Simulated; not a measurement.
Values are calculated unless marked as measured or tabulated.
Effect of the nuclear size on neutral meitnerium, [Rn] 5f14 6d7 7s2. Code: a radial shooting solver on a logarithmic mesh with Libxc functionals. Model: Dirac Kohn-Sham, BLYP, spin-unpolarised, spherical densities, finite nucleus; open shells fill j = l - 1/2 first; Fermi nuclear charge, rms radius 6.02 fm. The rms radius is varied about that value; shifts are against it.

rms radius (fm)  total energy shift (eV)  density at nucleus (e/bohr^3)  1s1/2 shift (meV)  2s1/2 shift (meV)  6s1/2 shift (meV)  6p1/2 shift (meV)  7s1/2 shift (meV)  6d5/2 shift (meV)  7p1/2 (empty) shift (meV)
5.2551                              -474                      3.008e+07            -171000             -35200               -160              -15.9              -14.7               6.45                       1.02
5.6885                              -207                      2.809e+07             -74700             -15300              -69.5              -6.96              -6.39               2.81                      0.442
6.0196                                 0                      2.675e+07              0.000              0.000              0.000              0.000              0.000              0.000                      0.000
6.5614                               341                      2.483e+07             123000              25300                115               11.6               10.5              -4.65                     -0.729
7.5185                               954                      2.206e+07             345000              70700                320               32.5               29.4              -13.0                      -2.03

Slopes of the eigenvalues against <r^2> in GHz/fm^2, as finite differences over the two radii next to the reference (eigenvalue slopes, not the field-shift constants of lines): 1s1/2 4480000, 2s1/2 919000, 6s1/2 4160, 6p1/2 419, 7s1/2 383, 6d5/2 -169, 7p1/2 (empty) -26.5.

Time and hardware: 5 timed runs behind this took 0.26 to 0.28 s of wall time each (median 0.27 s), on one thread (processor not recorded).
